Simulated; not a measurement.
Bh I, 107 electrons, occupied as [Rn] 5f13.5 6d5 7s2 7p0.5 (fractional occupations, a model configuration). All-electron calculation, Dirac Kohn-Sham, PBEsol, spin-unpolarised, spherical densities, finite nucleus; open shells are shared between the two j in proportion to 2j + 1; Fermi nuclear charge, rms radius 5.97 fm (estimated from 0.836 A^(1/3) + 0.57 fm). Program: a radial shooting solver on a logarithmic mesh with Libxc functionals.

Spin-orbit splittings of the eigenvalues, e(l+1/2) - e(l-1/2), with zeta = 2 splitting/(2l+1) and mean radii in bohr:

| shell | occ. | splitting (eV) | zeta (eV) | <r> j=l-1/2 | <r> j=l+1/2 |
|---|---|---|---|---|---|
| 2p | 6 | 8386 | 5591 | 0.03455 | 0.04706 |
| 3p | 6 | 2006 | 1337 | 0.1074 | 0.1297 |
| 3d | 10 | 362.2 | 144.9 | 0.1108 | 0.1171 |
| 4p | 6 | 560.8 | 373.9 | 0.2446 | 0.2860 |
| 4d | 10 | 94.85 | 37.94 | 0.2781 | 0.2894 |
| 4f | 14 | 27.35 | 7.814 | 0.2696 | 0.2749 |
| 5p | 6 | 154.6 | 103.1 | 0.5076 | 0.5915 |
| 5d | 10 | 22.45 | 8.978 | 0.6336 | 0.6603 |
| 5f | 13.5 | 4.154 | 1.187 | 0.8148 | 0.8361 |
| 6p | 6 | 28.35 | 18.90 | 1.139 | 1.389 |
| 6d | 5 | 1.846 | 0.7383 | 1.998 | 2.175 |
| 7p | 0.5 | 1.759 | 1.173 | 3.664 | 5.090 |

The calculation behind this needed 0.24 s on one thread (processor not recorded).
